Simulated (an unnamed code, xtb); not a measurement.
One start relaxed at several levels (xtb for GFN2-xTB, else the unnamed code in def2-TZVP; correlated levels with the program's default frozen cores; the unnamed code runs unrestricted): CH2F, start shape: T-shaped, trans H/H.

```xyz
4

C      0.0178    -0.2484     0.2280
H      0.3535     0.4632     0.9770
H     -0.3179    -0.9599    -0.5210
F     -0.0534     0.7450    -0.6838
```
Charge 0, spin multiplicity 2.

The start has about C2v symmetry, which a relaxation tends to keep; saddle points are then followed down their imaginary modes, and whether a run stops on one can hang on numerical noise. Bonds are judged by distance (1.2 times the sum of covalent radii, 1.32 for bridging hydrogen, 1.5 where pieces are held stiffly; atoms across a flat four-ring of two O, N, S or halogen bridges, and doubly bridged s-block atoms, are not joined).

The multiplicity alone is fixed; the levels may sit in different spatial states.

```tsv
level	first stationary point	lowering from it (kcal/mol)	final structure	point group	C–F bonds (Å)	C–H bonds (Å)	lowest mode (cm⁻¹)	rough cost (core-s, shared machine)
GFN2-xTB	minimum	0.0	same bonds, slightly pyramidal	Cs	1.332	1.071	330	-
HF	first-order saddle, 625i cm⁻¹	0.9	same bonds, pyramidal, angles summing to 351°	Cs	1.323	1.073	795	8
r2SCAN	minimum	0.0	same bonds, slightly pyramidal	Cs	1.340	1.082	482	20
MP2	first-order saddle, 507i cm⁻¹	0.5	same bonds, pyramidal, angles summing to 352°	Cs	1.339	1.079	661	30
CCSD(T)	minimum	0.0	…	Cs	…	1.082	…	400
```

**Question.** Estimate the withheld CCSD(T) entries.

**Answer.** 
- CCSD(T), final structure: same bonds, pyramidal, angles summing to 353°
- CCSD(T), C–F bonds (Å): 1.341
- CCSD(T), lowest mode (cm⁻¹): 614

GFN2-xTB: This xTB method has no spin polarisation; the multiplicity only sets the occupations.
HF, r2SCAN: At the end point <S²> = 0.76.
GFN2-xTB, r2SCAN, CCSD(T): The run left the plane of its flat start without a push: numerical noise or an electronic solution of lower symmetry broke it.
MP2, CCSD(T): At the end point <S²> of the reference = 0.76.
